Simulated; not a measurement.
All-electron atom: Ca IV in [Ne] 3s2 3p3 3d2 (not the ground configuration). Calculated with a radial shooting solver on a logarithmic mesh with Libxc functionals: non-relativistic Kohn-Sham, PW91, spin-unpolarised, spherical densities, point nucleus.

Local quantities along the radius. ELF = 1/(1 + alpha^2) is the electron localisation function; alpha = (tau - tau_W)/tau_unif compares the Pauli kinetic energy density with that of the uniform gas; 4 pi r^2 rho is in e/bohr; s = |grad rho|/(2 (3 pi^2)^(1/3) rho^(4/3)) is the reduced gradient; r v_xc is r times the local exchange-correlation potential (hartree bohr).

r (bohr),ELF,alpha,4 pi r^2 rho,s,r v_xc
0.005839,1.000,0.01405,1.808,0.4003,-0.1308
0.007423,1.000,0.01530,2.743,0.4087,-0.1537
0.009437,1.000,0.01707,4.090,0.4195,-0.1815
0.012,1.000,0.01962,5.966,0.4336,-0.2146
0.01525,0.999,0.02344,8.468,0.4520,-0.2531
0.01954,0.999,0.02966,11.72,0.4773,-0.2985
0.02484,0.998,0.03970,15.35,0.5098,-0.3466
0.03158,0.997,0.05751,19.01,0.5532,-0.3966
0.04015,0.992,0.09187,21.98,0.6107,-0.4447
0.05104,0.974,0.1648,23.39,0.6845,-0.4857
0.06541,0.896,0.3414,22.60,0.7716,-0.5151
0.08315,0.645,0.7416,20.06,0.8280,-0.5292
0.1057,0.329,1.427,17.43,0.7533,-0.5344
0.1344,0.254,1.714,16.90,0.4980,-0.5501
0.1708,0.435,1.141,19.42,0.3060,-0.6475
0.2189,0.720,0.6230,23.19,0.3245,-0.7804
0.2783,0.841,0.4349,23.97,0.4592,-0.8580
0.3538,0.832,0.4498,19.65,0.6657,-0.8609
0.4497,0.580,0.8505,12.42,0.9243,-0.7878
0.5717,0.156,2.330,7.081,0.9162,-0.6860
0.7268,0.189,2.072,5.926,0.3904,-0.6982
0.9314,0.607,0.8046,6.682,0.3617,-0.8786
1.184,0.724,0.6173,6.019,0.6197,-0.9247
1.505,0.585,0.8425,3.760,1.001,-0.8496
1.913,0.267,1.656,1.615,1.620,-0.6830
2.432,0.055,4.155,0.4884,2.715,-0.4950
3.117,0.007,12.01,0.1021,4.957,-0.4770
3.963,0.001,38.56,0.01483,10.96,-0.3685
5.037,0.000,186.0,0.001083,31.05,-0.02692

On this mesh the ELF has minima near r = 0.13, 0.64 bohr, which separate the shells, and maxima near 0.31 (0.85), 1.2 (0.72).

The run behind this needed 0.09 s on one thread (processor not recorded).
